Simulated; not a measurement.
Calculated with a radial shooting solver on a logarithmic mesh with Libxc functionals: scalar-relativistic Kohn-Sham, LB94 model potential, spin-polarised, spherical densities, finite nucleus; open shells are filled with parallel spins first (spin-orbit coupling, left out, can overturn this in heavy ions); Fermi nuclear charge, rms radius of each element as measured or else 0.836 A^(1/3) + 0.57 fm. Response by self-consistent Sternheimer equations with the Hartree and adiabatic LDA kernel, the relativistic mass of each level held fixed and spin-orbit coupling left out. For heavy and open-shell atoms this level of theory can miss by tens of per cent. Estimate the static dipole polarisabilities of Th+ ([Rn] 6d1 7s2) and Ar ([Ar]) and the C6 coefficients of the three pairs.

Answer. alpha = 72.87 and 11.45 bohr^3; C6 = 985.7 (Th+-Th+), 236.6 (Th+-Ar), 67.03 (Ar-Ar) hartree bohr^6.

Time and hardware: of two timed runs behind this, the shorter took 0.45 s of wall time and the longer 2 s, on one thread (processor not recorded).
